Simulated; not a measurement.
Values are calculated unless marked as measured or tabulated.
The dubnium ion Db11+, configuration [Rn] 5f8.

Level of theory: scalar-relativistic Kohn-Sham, LDA (Slater exchange, Perdew-Wang correlation), spin-unpolarised, spherical densities, finite nucleus; Fermi nuclear charge, rms radius 5.96 fm (estimated from 0.836 A^(1/3) + 0.57 fm) (a radial shooting solver on a logarithmic mesh with Libxc functionals).

Energy parts (eV):
total: -1071948.34
kinetic: 1348963.81
electron-nucleus: -2775723.84
Hartree: 370486.84
exchange-correlation: -15675.15

Orbitals (lengths in bohr, moments of r in powers of bohr; <r^-3> diverges for s and p1/2):
\begin{tabular}{lrrrrrr}
orbital & occ. & eigenvalue (eV) & <r^-3> & <r^4> & <r^2> & <r> \\ \hline
1s & 2 & -161719.9 & - & 9.336e-08 & 0.0001758 & 0.01106 \\
2s & 2 & -32086.59 & - & 0.00001188 & 0.002578 & 0.04638 \\
2p & 6 & -25207.26 & 85280 & 0.00001276 & 0.002516 & 0.04522 \\
3s & 2 & -8590.278 & - & 0.0004188 & 0.01662 & 0.1203 \\
3p & 6 & -6734.657 & 21820 & 0.0005660 & 0.01902 & 0.1279 \\
3d & 10 & -5445.575 & 2101 & 0.0004478 & 0.01607 & 0.1173 \\
4s & 2 & -2506.109 & - & 0.007952 & 0.07471 & 0.2573 \\
4p & 6 & -1903.125 & 6152 & 0.01204 & 0.09126 & 0.2836 \\
4d & 10 & -1412.041 & 553.6 & 0.01465 & 0.09833 & 0.2926 \\
4f & 14 & -932.1070 & 129.3 & 0.01400 & 0.09072 & 0.2801 \\
5s & 2 & -755.9226 & - & 0.1195 & 0.2936 & 0.5126 \\
5p & 6 & -556.4589 & 1707 & 0.2039 & 0.3811 & 0.5830 \\
5d & 10 & -380.3415 & 135.2 & 0.3478 & 0.4891 & 0.6578 \\
5f & 8 & -214.4501 & 22.86 & 0.8116 & 0.7150 & 0.7880 \\
6s & 2 & -262.3624 & - & 1.827 & 1.157 & 1.022 \\
6p & 6 & -202.8427 & 415.0 & 3.455 & 1.590 & 1.197 \\
\end{tabular}

The highest occupied level is 6p at -202.84 eV. The density falls to 0.001 e/bohr^3 at r = 2.47 bohr.

Time and hardware: the calculation behind this took 0.12 s (wall time) on one thread (processor not recorded).
